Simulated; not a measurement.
The numbers below are computed, except where a source is named.
Problem. Coherent X-ray form factor from a spherical all-electron density. Level of theory: scalar-relativistic Kohn-Sham, LDA (Slater exchange, VWN5 correlation), spin-polarised, spherical densities, point nucleus (a radial shooting solver on a logarithmic mesh with Libxc functionals).

sin(theta)/lambda (1/angstrom),f0 (electrons)
0.05,91.711
0.1,88.377
0.15,84.002
0.2,79.310
0.25,74.688
0.3,70.340
0.4,62.759
0.5,56.534
0.6,51.288
0.8,42.827
1,36.381
1.25,30.160
1.5,25.185
2,18.210

The species is in the configuration that NIST lists as its ground one. Which atom or ion scatters so?

Solution. The plutonium ion Pu+, [Rn] 5f6 7s1. Extrapolating in s^2 from the first two rows gives f0(0) = 92.8, near the electron count 93; among species with that count, the fall with angle is slower the higher Z, and the table is that of Z = 94; from so few rows the species is fixed only to a neighbour or two.

Run time: the run behind this took 0.32 s of wall time on one thread (processor not recorded).
